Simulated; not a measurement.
All-electron atom: neutral copernicium in [Rn] 5f14 6d10 7s2 (a chosen configuration; the ground configuration is not known). All-electron calculation, scalar-relativistic Kohn-Sham, r2SCAN, spin-polarised, spherical densities, finite nucleus; meta-GGA in the generalised Kohn-Sham scheme; Fermi nuclear charge, rms radius 6.07 fm (estimated from 0.836 A^(1/3) + 0.57 fm). Program: a radial shooting solver on a logarithmic mesh with Libxc functionals.

Normalised radial functions P(r) = r R(r), r in bohr:

r,6p
0.0006111,0.0029
0.0007114,0.0037
0.0008349,0.0047
0.0009719,0.0059
0.001131,0.0074
0.001328,0.0094
0.001546,0.0118
0.001814,0.0149
0.002112,0.0187
0.002478,0.0236
0.002885,0.0294
0.003359,0.0365
0.003941,0.0457
0.004588,0.0564
0.005385,0.0698
0.006268,0.0849
0.007298,0.1025
0.008564,0.1235
0.00997,0.1455
0.0117,0.1699
0.01362,0.1931
0.01586,0.2139
0.01861,0.2300
0.02166,0.2359
0.02542,0.2270
0.02959,0.1993
0.03473,0.1458
0.04043,0.0705
0.04707,-0.0252
0.05523,-0.1371
0.0643,-0.2359
0.07546,-0.3052
0.08784,-0.3117
0.1023,-0.2414
0.12,-0.0842
0.1397,0.1162
0.1639,0.3187
0.1909,0.4281
0.224,0.3884
0.2607,0.1869
0.3035,-0.1231
0.3562,-0.4461
0.4147,-0.6139
0.4866,-0.5423
0.5665,-0.2345
0.6595,0.2152
0.774,0.6875
0.901,1.0023
1.057,1.1198
1.231,1.0397
1.433,0.8382
1.682,0.5825
1.958,0.3638
2.297,0.1942
2.675,0.0937
3.139,0.0374
3.654,0.0132
4.254,0.0038
4.992,0.0008
5.811,0.0001
6.819,0.0000
7.939,0.0000

6p: eigenvalue -62.590 eV, 4 radial nodes at r = 0.0453, 0.128, 0.287, 0.615 bohr, <r> = 1.17 bohr, 90 % of the charge inside 1.67 bohr.

Time and hardware: the calculation behind this took 0.35 s on one thread (processor not recorded).
